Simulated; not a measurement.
C₁₃H₂₄S₃Ti (relaxed from a model of TiCp*(SMe)3, whose bonding it doesn't keep), 41 atoms. Hardware: 2 threads of AMD EPYC 7R13 on a shared host and a share (18 GiB) of an NVIDIA H100 80GB HBM3.

Correlated methods freeze 33 core orbitals; core or outer-core shells of Ti are correlated, in sets that lack core-valence functions. Single mean-field runs in def2-TZVP are fitted with def2-universal-jkfit.

Problem. How many basis functions does each of these runs have, and roughly what does it cost? MP2/def2-SVP, charge 0 singlet, energy, from earlier orbitals; PBE-D4/def2-TZVP, charge 0 triplet at the geometry of the charge 0 singlet, energy, from earlier orbitals; r2SCAN-D4/def2-TZVP, charge 0 triplet at the geometry of the charge 0 singlet, energy, from earlier orbitals; HF/STO-3G, charge 0 singlet, energy; PBE-D4/def2-SVP, charge 0 singlet, energy with a search over starts; PBE-D4/def2-SVP, charge 0 singlet, energy, from earlier orbitals; PBE-D4/def2-TZVP, charge 0 singlet, energy, from earlier orbitals; PBE0-D4/def2-TZVP, charge 0 singlet, energy and forces, from earlier orbitals; PBE0-D4/def2-TZVP, charge -1 doublet at the geometry of the charge 0 singlet, energy; PBE-D4/def2-TZVP, charge 1 doublet, energy, from earlier orbitals; r2SCAN0-D4/def2-TZVP, charge 0 singlet, energy, from earlier orbitals; PBE-D4/def2-TZVP, charge -1 doublet at the geometry of the charge 0 singlet, energy, from earlier orbitals.

Solution. Other jobs shared the machine, so times can vary by a factor of up to 3.

```
                                                                                                         run  functions  fitting or Cholesky vectors  wall time  peak host memory (GiB)
                                                                         HF/STO-3G, charge 0 singlet, energy        134                         1837      6.5 s                    0.78
                                           PBE-D4/def2-TZVP, charge 0 singlet, energy, from earlier orbitals        703                         2055        8 s                       1
                                            PBE-D4/def2-SVP, charge 0 singlet, energy, from earlier orbitals        387                         4441      9.5 s                     1.1
                                               MP2/def2-SVP, charge 0 singlet, energy, from earlier orbitals        387                         3978      9.5 s                     1.1
                               PBE0-D4/def2-TZVP, charge 0 singlet, energy and forces, from earlier orbitals        703                         2055       10 s                     1.3
                                         PBE-D4/def2-SVP, charge 0 singlet, energy with a search over starts        387                         4441       12 s                     1.1
                                       r2SCAN0-D4/def2-TZVP, charge 0 singlet, energy, from earlier orbitals        703                         2055       12 s                     1.1
                                           PBE-D4/def2-TZVP, charge 1 doublet, energy, from earlier orbitals        703                         2055       13 s                     1.2
  PBE-D4/def2-TZVP, charge -1 doublet at the geometry of the charge 0 singlet, energy, from earlier orbitals        703                         2055       16 s                     1.3
   PBE-D4/def2-TZVP, charge 0 triplet at the geometry of the charge 0 singlet, energy, from earlier orbitals        703                         2055       16 s                     1.3
r2SCAN-D4/def2-TZVP, charge 0 triplet at the geometry of the charge 0 singlet, energy, from earlier orbitals        703                         2055       20 s                     1.6
                        PBE0-D4/def2-TZVP, charge -1 doublet at the geometry of the charge 0 singlet, energy        703                         2055       30 s                     1.4
```
